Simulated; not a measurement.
Reactions of C4H8Ge, SMILES `C#[C][GeH]([CH3])[CH3]`.

Isolated molecules relaxed with PBE0-D4/def2-TZVP; ΔE leaves out vibrations. CCSD(T)/CBS is the MP2 limit (def2-TZVPP, def2-QZVPP) plus CCSD(T) − MP2 in def2-TZVPP, frozen cores. This one scheme is used for every species. Triplets are unrestricted, without spin–orbit coupling. For Br, Ge outer-core shells are correlated without core-valence functions, which leaves a few kJ/mol of doubt a bond. Scalar relativity is left out up to krypton. One conformer a species, not always the lowest.

Order these by ΔE at CCSD(T)/CBS, lowest first. (An estimate is asked.)
A. `C#[C][GeH]([CH3])[CH3]` + H₂ → `C#[C][GeH2][CH3]` + CH₄
B. `C#[C][GeH]([CH3])[CH3]` → `C=[CH][GeH]1[CH2][CH2]1`
C. `C#[C][GeH]([CH3])[CH3]` → `C=C=C[CH2][GeH3]`
D. `C#[C][GeH]([CH3])[CH3]` + `C#N` → `[CH3][GeH]([CH3])[C]#N` + `C#C`
E. `C#[C][GeH]([CH3])[CH3]` + SiH₄ → `[CH3][GeH]([CH3])[SiH3]` + `C#C`
F. `C#[C][GeH]([CH3])[CH3]` → `C#[C][GeH2][CH3]` + `[CH2]` (triplet)
G. `C#[C][GeH]([CH3])[CH3]` + HBr → `[CH3][GeH]([CH3])[Br]` + `C#C`
H. `C#[C][GeH]([CH3])[CH3]` → `C#CC` + `[CH3][GeH]`

G (-72.2 kJ/mol), A (-31.7 kJ/mol), D (-12.6 kJ/mol), E (+12.4 kJ/mol), B (+66.6 kJ/mol), C (+79.2 kJ/mol), H (+200.3 kJ/mol), F (+471.4 kJ/mol).

Largest T1 diagnostic: 0.014, for `C#N`.

Wall times of runs on species here: MP2/def2-QZVPP single point (7 runs), 4.5 to 33 s each. They ran on 2 to 4 threads of AMD EPYC 7R13 or Arm Neoverse V1 (where recorded), plus one NVIDIA H100 GPU for 5 of the runs. Some shared hosts and GPUs; development build.
